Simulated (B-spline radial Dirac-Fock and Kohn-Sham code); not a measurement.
Core and valence levels of Cf⁴⁶⁺

System: californium as Cf⁴⁶⁺, 1s2 2s2 2p6 3s2 3p6 3d10 4s2 4p6 4d10 4f6; nuclear rms radius 5.8435 fm (A = 251).

The computed values come from an atomic code on a B-spline grid: ΔSCF Dirac-Fock with Breit, self-energy and vacuum polarisation, finite nucleus, configuration average. Electron correlation is not included. Energies are counted from the vacuum level.

All terms are in eV, carry their sign (relaxation lowers the binding energy) and add up to the binding energy; ⟨r⟩ is the mean radius of the orbital in the initial state.

```tsv
subshell	−ε (Koopmans)	relaxation	Breit	self-energy	vacuum polarisation	binding energy	⟨r⟩ (bohr)
K (1s)	137992.2	-83.31	-600.15	-443.90	122.13	136987.0	0.012
L1 (2s)	28230.6	-39.66	-78.21	-76.03	20.40	28057.1	0.051
L2 (2p1/2)	27328.8	-45.82	-128.99	-9.30	3.05	27147.8	0.041
L3 (2p3/2)	22055.1	-38.57	-65.81	-7.18	-0.56	21943.0	0.052
M1 (3s)	8809.5	-14.66	-16.84	-18.10	4.89	8764.8	0.133
M2 (3p1/2)	8400.8	-16.13	-27.58	-2.76	0.82	?	0.124
M3 (3p3/2)	7140.7	-13.11	-13.56	-2.05	-0.17	7111.8	0.144
M4 (3d3/2)	6512.7	-16.18	-12.27	0.99	-0.19	6485.0	0.123
M5 (3d5/2)	6268.2	-15.16	-8.42	0.38	-0.18	6244.9	0.129
N1 (4s)	3662.4	-2.87	-5.00	-5.42	1.47	3650.6	0.279
N2 (4p1/2)	3473.1	-3.08	-7.96	-0.81	0.25	3461.5	0.275
N3 (4p3/2)	3095.1	-2.30	-3.75	-0.62	-0.05	3088.4	0.306
N4 (4d3/2)	2798.3	-2.64	-3.19	0.26	-0.05	2792.7	0.296
N5 (4d5/2)	2726.8	-2.37	-2.09	0.09	-0.05	2722.4	0.305
N6,7 (4f)	2362.1	-2.98	-0.68	0.21	-0.04	2358.6	0.282
```

Problem. Which binding energy belongs in the row of M2 (3p1/2)?

Solution. 8355.2 eV, the sum of the terms in that row (to rounding).

For the deepest level, K (1s), the Breit terms make up -0.438 % of the binding energy, QED -0.235 % and orbital relaxation -0.061 %.

Spin-orbit splittings: 2p 5204.7 eV, 3p 1243.3 eV, 3d 240.2 eV, 4p 373.1 eV, 4d 70.29 eV.

Going to the tabulated ground configuration of the next ion removes an electron from N6,7 (4f), computed at 2358.6 eV. NIST lists 2320 ± 120 eV as the ionisation energy of this species (theoretical), -38.65 eV from the computed value, within the stated uncertainty.
